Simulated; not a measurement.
Removal energies from the darmstadtium ion Ds9+, [Rn] 5f14 6d1, by Delta-SCF beside the eigenvalue of the level emptied. Calculated with a radial shooting solver on a logarithmic mesh with Libxc functionals: scalar-relativistic Kohn-Sham, PBE, spin-polarised, spherical densities, finite nucleus; Fermi nuclear charge, rms radius of each element as measured or else 0.836 A^(1/3) + 0.57 fm. Open shells are filled with parallel spins first.

removed from              final configuration  Delta-SCF (eV)  -eigenvalue (eV)
6d                                  [Rn] 5f14          127.04            119.60
6p                          [Hg] 5f14 6p5 6d1          184.56            175.65
5f                              [Rn] 5f13 6d1          197.06            184.39
6s            [Xe] 4f14 5d10 5f14 6s1 6p6 6d1          255.46            245.09

Timing: 5 timed runs behind this took 0.35 to 0.38 s of wall time each (median 0.38 s), on one thread (processor not recorded).
